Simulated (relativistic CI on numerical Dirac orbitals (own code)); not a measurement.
# Inner-shell lines of Rf82+

Calculated at this level of theory: Dirac-Coulomb-Breit CI, separate exchange-only KLI orbitals for each configuration, model QED, unscaled Slater integrals (own radial code, finite nucleus).

Configuration list (outside the closed core 1s2 2s2 3s2 3p6): 2p⁶3d⁴, 2p⁵3d⁵, 2p⁵3d⁴4s. Levels of other configurations are missing.

The table holds the strongest lines. The upper levels have an inner-shell vacancy. Auger decay, open to those above the ionisation limit, is not computed, and radiative decays to configurations outside the model are missing too. Absolute energies can be off by a few tenths of a per cent, so close lines can change order. LS names give the leading component, which can be well under half, for lower levels too. Brackets number the levels in order of energy.

```tsv
λ (Å)	Upper	Lower	A (s⁻¹)	gA (s⁻¹)
0.672631	2p⁵3d⁵ ³H°6 [146]	2p⁶3d⁴ ³H6 [22]	4.61e+15	5.99e+16
0.672424	2p⁵3d⁵ ³G°5 [150]	2p⁶3d⁴ ³G5 [23]	4.04e+15	4.44e+16
0.672418	2p⁵3d⁵ ³H°6 [104]	2p⁶3d⁴ ¹I6 [11]	3.46e+15	4.50e+16
0.672307	2p⁵3d⁵ ¹G°4 [163]	2p⁶3d⁴ ¹G4 [28]	5.66e+15	5.09e+16
0.672209	2p⁵3d⁵ ³G°5 [107]	2p⁶3d⁴ ³H5 [10]	6.91e+15	7.60e+16
0.672143	2p⁵3d⁵ ³F°4 [131]	2p⁶3d⁴ ³F4 [17]	6.32e+15	5.69e+16
0.672109	2p⁵3d⁵ ³F°3 [69]	2p⁶3d⁴ ³F3 [5]	6.85e+15	4.79e+16
0.672094	2p⁵3d⁵ ³H°6 [111]	2p⁶3d⁴ ¹I6 [11]	5.15e+15	6.70e+16
0.672036	2p⁵3d⁵ ³F°3 [64]	2p⁶3d⁴ ¹G4 [3]	7.14e+15	5.00e+16
0.671946	2p⁵3d⁵ ³F°3 [165]	2p⁶3d⁴ ³F3 [29]	7.11e+15	4.98e+16
0.671895	2p⁵3d⁵ ¹G°4 [65]	2p⁶3d⁴ ¹G4 [3]	8.46e+15	7.61e+16
0.671874	2p⁵3d⁵ ³D°2 [71]	2p⁶3d⁴ ³F3 [5]	8.38e+15	4.19e+16
0.671835	2p⁵3d⁵ ³F°3 [166]	2p⁶3d⁴ ¹G4 [28]	7.59e+15	5.31e+16
0.671647	2p⁵3d⁵ ¹F°3 [124]	2p⁶3d⁴ ³G4 [14]	5.87e+15	4.11e+16
0.671635	2p⁵3d⁵ ³G°4 [117]	2p⁶3d⁴ ³H5 [10]	7.67e+15	6.91e+16
0.671549	2p⁵3d⁵ ¹H°5 [119]	2p⁶3d⁴ ¹I6 [11]	6.10e+15	6.71e+16
0.67154	2p⁵3d⁵ ³F°2 [118]	2p⁶3d⁴ ⁵D3 [9]	8.49e+15	4.25e+16
0.671503	2p⁵3d⁵ ³D°3 [133]	2p⁶3d⁴ ³F4 [17]	8.28e+15	5.80e+16
0.671436	2p⁵3d⁵ ³D°3 [173]	2p⁶3d⁴ ³F4 [32]	9.75e+15	6.82e+16
0.671395	2p⁵3d⁵ ³F°4 [158]	2p⁶3d⁴ ³G5 [23]	8.32e+15	7.49e+16
0.671231	2p⁵3d⁵ ³G°5 [160]	2p⁶3d⁴ ³H6 [22]	9.84e+15	1.08e+17
0.671094	2p⁵3d⁵ ³D°3 [157]	2p⁶3d⁴ ⁵D4 [20]	7.19e+15	5.03e+16
0.491658	2p⁵3d⁵ ³F°4 [423]	2p⁶3d⁴ ³F4 [17]	4.75e+15	4.28e+16
0.491425	2p⁵3d⁵ ³H°6 [413]	2p⁶3d⁴ ¹I6 [11]	4.03e+15	5.24e+16
0.491321	2p⁵3d⁵ ³D°3 [410]	2p⁶3d⁴ ¹G4 [3]	6.68e+15	4.67e+16
0.490996	2p⁵3d⁵ ³G°5 [443]	2p⁶3d⁴ ³H6 [22]	3.82e+15	4.20e+16
0.490956	2p⁵3d⁵ ³H°6 [444]	2p⁶3d⁴ ³H6 [22]	7.15e+15	9.30e+16
0.49091	2p⁵3d⁵ ³G°5 [421]	2p⁶3d⁴ ¹I6 [11]	7.42e+15	8.16e+16
0.490909	2p⁵3d⁵ ³F°4 [445]	2p⁶3d⁴ ³G5 [23]	5.23e+15	4.71e+16
0.490897	2p⁵3d⁵ ³F°4 [458]	2p⁶3d⁴ ¹G4 [28]	6.04e+15	5.44e+16
0.490869	2p⁵3d⁵ ¹F°3 [452]	2p⁶3d⁴ ³D3 [26]	6.04e+15	4.23e+16
0.490828	2p⁵3d⁵ ³G°5 [443]	2p⁶3d⁴ ⁵D4 [20]	3.83e+15	4.21e+16
0.49077	2p⁵3d⁵ ³G°5 [472]	2p⁶3d⁴ ³F4 [32]	6.05e+15	6.66e+16
0.49066	2p⁵3d⁵ ³D°3 [477]	2p⁶3d⁴ ³P2 [33]	5.89e+15	4.12e+16
0.490597	2p⁵3d⁵ ³F°4 [475]	2p⁶3d⁴ ³F4 [32]	5.58e+15	5.02e+16
```

Time and hardware: the calculation behind this took 1.7 s of wall time on one thread (processor not recorded).
